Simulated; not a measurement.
`CC(=O)O[Si](F)(Cl)Cl` + CH₃SH → `CS[Si](F)(Cl)Cl` + `CC(=O)O` at 700 K and 1 bar (ligand exchange at the Si–O bond).

Isolated molecules relaxed with PBE0-D4/def2-TZVP; ΔE leaves out vibrations. CBS: MP2 limit from def2 TZ/QZ plus the TZ coupled-cluster correction, frozen cores. This one scheme is used for every species. Each species was taken in one conformer, which may not be the lowest.

```
               species  CCSD(T)/CBS energy (Eh)  H − E (kJ/mol)  S (J/(mol·K))
`CC(=O)O[Si](F)(Cl)Cl`              -1536.92493           252.2          561.3
                 CH₃SH               -438.22835           160.2          309.0
     `CS[Si](F)(Cl)Cl`              -1746.26881           204.6          511.5
             `CC(=O)O`               -228.87529           215.3          365.4
```

H − E and S are ideal-gas, rigid-rotor, harmonic terms from PBE0-D4/def2-TZVP, for one conformer and one mirror image of each species. 1 Eh = 2625.50 kJ/mol, R = 8.31446 J/(mol·K).

Problem. By hand: ΔE, ΔH, ΔS and ΔG.

Solution. ΔE = (-1746.26881) + (-228.87529) − (-1536.92493) − (-438.22835) = 0.00918 Eh = 24.1 kJ/mol. Δ(H − E) = 204.6 + 215.3 − 252.2 − 160.2 = 7.5, so ΔH = 31.6 kJ/mol. ΔS = 511.5 + 365.4 − 561.3 − 309.0 = 6.6 J/(mol·K). ΔG = 31.6 − 700 × (6.6)/1000 = 27.0 kJ/mol.

Problem. By hand: the equilibrium constant, and the temperature at which ΔG would vanish if ΔH and ΔS stayed fixed.

Solution. log₁₀ K = −ΔG/(RT ln 10) = -2.0. ΔG = 0 at ΔH/ΔS = 4788 K, far beyond where these terms or the molecules hold.

The number of gas molecules stays the same, so ΔS is small and ΔH decides. A doubt of 5 kJ/mol in ΔE shifts log₁₀ K by 0.4 here. Other conformers and mirror images would add mixing entropy, several J/(mol·K) or more a flexible species. Modes under 60 cm⁻¹, often nearly free rotors, make the harmonic entropy too high. These are equilibria of isolated gas molecules and say nothing of rates. Largest T1 diagnostic: 0.015 (customary marks: 0.02 for closed shells, 0.045 for open ones).

Wall-clock times of runs on species here (6 to 11 atoms): PBE0-D4/def2-TZVP relaxation (4 runs), 2.7 to 43 s each on 2 to 4 threads, plus one NVIDIA H100 GPU for one of the runs; PBE0-D4/def2-TZVP vibrational analysis (4 runs), 7.5 s to 2.9 min each on 2 to 4 threads, plus one NVIDIA H100 GPU for one of the runs. They ran on Arm Neoverse V2 or Intel Xeon 6975P-C (where recorded). Some hosts and some GPUs were shared, and the program was a development build.
